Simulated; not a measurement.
Coulomb parameter of the 5f shell of neutral americium in the model configuration [Rn] 5f5.5 7s2 7p1.5, as a second difference U = [E(n + 0.5) + E(n - 0.5) - 2 E(n)] / (0.5)^2 with all orbitals relaxed. "Bare": the charge of the atom changes with n. "Screened": the 7p shell takes up the change at fixed total charge, which measures U(5f,5f) + U(7p,7p) - 2 U(5f,7p). Calculated with a radial shooting solver on a logarithmic mesh with Libxc functionals: scalar-relativistic Kohn-Sham, PBE, spin-unpolarised, spherical densities, finite nucleus; Fermi nuclear charge, rms radius 5.9048 fm.

case	configuration	E - E(n) (eV)
start	[Rn] 5f5.5 7s2 7p1.5	0.000
bare +0.5	[Rn] 5f6 7s2 7p1.5	-4.604
bare -0.5	[Rn] 5f5 7s2 7p1.5	7.415
screened +0.5	[Rn] 5f6 7s2 7p1	-4.049
screened -0.5	[Rn] 5f5 7s2 7p2	5.482

U(bare) = 11.245 eV, U(screened by 7p) = 5.731 eV, against the Slater integral F0(5f,5f) = 20.134 eV with frozen orbitals. The step up makes a negative ion, whose loosely bound charge lowers the bare value.

Time and hardware: 5 timed runs behind this took 0.17 to 0.18 s of wall time each (median 0.17 s), on one thread (processor not recorded).
